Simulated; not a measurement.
The mendelevium ion Md2+ inside a hard spherical wall (all orbitals vanish at R), configuration held at [Rn] 5f13 and not refilled when levels cross. Method: scalar-relativistic Kohn-Sham, LDA (Slater exchange, Perdew-Wang correlation), spin-polarised, spherical densities, finite nucleus; open shells are filled with parallel spins first (spin-orbit coupling, left out, can overturn this in heavy ions); Fermi nuclear charge, rms radius 5.89 fm (estimated from 0.836 A^(1/3) + 0.57 fm); computed with a radial shooting solver on a logarithmic mesh with Libxc functionals. Eigenvalues in eV for spin up, with the zero of energy where the potential of the charges vanishes at infinity; a dash marks a level that is unbound or too diffuse for the functional's potential to be trusted. A positive occupied level is held by the wall or, in an anion where self-interaction has pushed it up, behind a barrier. The pressure on the wall is -dE/dV.

R (bohr)  E (hartree)  kinetic (hartree)    e(5d)    e(6s)    e(6p)    e(5f)  e(7s, empty)  e(6d, empty)  pressure (GPa)
free      -35590.6871          43711.606  -156.85  -77.364  -40.728  -20.871       -16.067       -13.258               0
12        -35590.6871          43711.606  -156.85  -77.364  -40.728  -20.871       -16.067       -13.258        < 0.0001
6         -35590.6867          43711.610  -156.83  -77.342  -40.709  -20.848       -15.712       -13.075          0.0614
5         -35590.6829          43711.649  -156.68  -77.219  -40.601  -20.710       -14.555       -12.518           0.960
3.5       -35590.5097          43712.999  -153.92  -74.985  -38.390  -18.156        -2.880        -6.914            86.7
2.5       -35588.2135          43726.276  -138.78  -62.677  -23.523   -3.908        49.584        18.680            2530
1.5       -35540.6710          43926.676  -42.136   60.780   140.12   100.84        455.29        238.08          179000

Run times: 7 timed runs behind this took 0.38 to 0.49 s of wall time each (median 0.44 s), on one thread (processor not recorded).
